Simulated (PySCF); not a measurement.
Si(Me)(Cl)3 (CH3Cl3Si), SMILES C[Si](Cl)(Cl)Cl. Heavy atoms are numbered as in [CH3:1][Si:2]([Cl:3])([Cl:4])[Cl:5]. Hydrogens are named by the atom that carries them.

Geometry: B3LYP-D3(BJ)/def2-SVP. The isomer is the one that the SMILES or the coordinates give; other isomers of the formula were not compared.

Level of theory: CAM-B3LYP/def2-TZVP (PySCF).

ESP charges are fitted to the potential on shells at 1.4 to 2.0 van der Waals radii. Atomic charges (e), one atom of each kind:

```
atom      ESP fit    IAO  meta-Löwdin  Mulliken
--------  -------  -----  -----------  --------
C1 (CH3)    -0.55  -0.74        -0.61     -0.45
Si2          0.27   1.15         1.02      0.61
Cl3         -0.09  -0.31        -0.28     -0.20
H on C1      0.19   0.17         0.14      0.15
```

Computed Mayer and Wiberg (Löwdin basis) orders of the bonds:
```
bond     Mayer  Wiberg
-------  -----  ------
C1–Si2    1.02    1.25
Si2–Cl3   1.20    1.81
Si2–Cl4   1.20    1.81
Si2–Cl5   1.20    1.81
```
